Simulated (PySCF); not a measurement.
An equivalent PySCF input for At³⁺ (astatine, charge +3), [Xe] 4f14 5d10 6s2 6p2, high-spin 3P determinant, with a scalar-relativistic core potential:

```python
from pyscf import gto, scf, dft, mp, cc
import basis_set_exchange as bse
txt = bse.get_basis("aug-cc-pVDZ-PP", elements=["At"], fmt="nwchem", header=False)
cut = txt.index("\nECP")
mol = gto.M(atom="At 0 0 0", charge=3, spin=2, symmetry="D2h",
            basis=gto.basis.parse(txt[:cut]),
            ecp={"At": gto.basis.parse_ecp(txt[cut:])})
mf = dft.UKS(mol, xc="LDA,VWN")
mf.irrep_nelec = {'Ag': (4, 4), 'B1g': (1, 1), 'B2g': (1, 1), 'B3g': (1, 1), 'B1u': (2, 1), 'B2u': (2, 1), 'B3u': (1, 1)}
mf.kernel()
```

It reaches the same state as the run whose output follows, with an energy that differs only through the grid. The run itself started from symmetry-adapted Hartree-Fock orbitals and held the occupation by maximum overlap, on a logarithmic radial grid, so the iterations belong to that start.

```
SCF conv_tol = 1e-09
number electrons alpha = 12  beta = 10
XC functionals = LDA,VWN
    P. A. M. Dirac.,  Math. Proc. Cambridge Philos. Soc. 26, 376 (1930)
    F. Bloch.,  Z. Phys. 57, 545 (1929)
    S. H. Vosko, L. Wilk, and M. Nusair.,  Can. J. Phys. 58, 1200 (1980)
cycle= 1 E= -260.045783474012  delta_E= -0.00721  |g|= 0.0111  |ddm|= 0.413
cycle= 2 E= -260.045811381449  delta_E= -2.79e-05  |g|= 0.00405  |ddm|= 0.0208
cycle= 3 E= -260.045816440527  delta_E= -5.06e-06  |g|= 0.000171  |ddm|= 0.00989
cycle= 4 E= -260.04581645185  delta_E= -1.13e-08  |g|= 2.67e-06  |ddm|= 0.000612
cycle= 5 E= -260.045816451853  delta_E= -2.73e-12  |g|= 2.56e-08  |ddm|= 8.63e-06
converged SCF energy = -260.045816451853  <S^2> = 2.0004803  2S+1 = 3.0003202
```

Energies and moments cover only the electrons outside the core potential. Spin-orbit coupling is strong in this species (close to jj coupling), so the high-spin LS determinant is a model state, not a physical level.
